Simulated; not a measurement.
Reactions of CH$_{3}$FGaI (`[CH3][Ga]([F])[I]`).

Computed with an electronic-structure code on PBE0-D4/def2-TZVP structures; ΔE is electronic, products minus reactants. CCSD(T)/CBS is the MP2 limit (def2-TZVPP, def2-QZVPP) plus CCSD(T) − MP2 in def2-TZVPP, frozen cores. This one scheme is used for every species, atoms too. Open shells (•) are unrestricted, without spin–orbit coupling. Spin–orbit coupling would lower the free atoms: a little for C, F; clearly for Ga; strongly for I. def2 core potentials past Kr. Bonds to Ga, I, Se are less sure, by a few kJ/mol each and by 10 to 20 or more in all where they break to atoms, as the def2 sets lack core-valence functions. Scalar relativity is left out up to krypton. One conformer a species, not always the lowest.

**Question.** Order these by ΔE at CCSD(T)/CBS, lowest first. (Best estimate.)
A. `[CH3][Ga]([F])[I]` + H₂ → `[F][GaH][I]` + CH₄
B. `[CH3][Ga]([F])[I]` + H₂ → `[CH3][GaH][F]` + HI
C. `[CH3][Ga]([F])[I]` + H–F → `[CH3][Ga]([F])[F]` + HI
D. `[CH3][Ga]([F])[I]` + H₂Se → `[CH3][Ga]([F])[SeH]` + HI
E. `[CH3][Ga]([F])[I]` + `[SH][GaH][Cl]` → `C[S][GaH][Cl]` + `[F][GaH][I]`
F. `[CH3][Ga]([F])[I]` → C• + F• + Ga• + 3 H• + I•
G. `[CH3][Ga]([F])[I]` → `[CH2]` (triplet) + `[F][GaH][I]`
H. `[CH3][Ga]([F])[I]` + CH₃OH → `C[O][Ga]([CH3])[F]` + HI

**Answer.** A (-18.2 kJ/mol), D (+26.3 kJ/mol), C (+49.1 kJ/mol), E (+61.7 kJ/mol), H (+80.1 kJ/mol), B (+120.6 kJ/mol), G (+484.9 kJ/mol), F (+2330.1 kJ/mol).

Largest T1 diagnostic: 0.014, for `C[O][Ga]([CH3])[F]`.

Wall-clock times of runs on species here (2 to 11 atoms): PBE0-D4/def2-TZVPP single point (15 runs), 0.05 to 6 s each on 2 to 4 threads; PBE0-D4/def2-TZVP vibrational analysis (15 runs), 0.15 s to 2.1 min each on 2 to 4 threads, plus one NVIDIA H100 GPU for 2 of the runs. They ran on AMD EPYC 7B13 or AMD EPYC 7R13 (where recorded). Some hosts and some GPUs were shared, so the times are rough. The program was a development build.
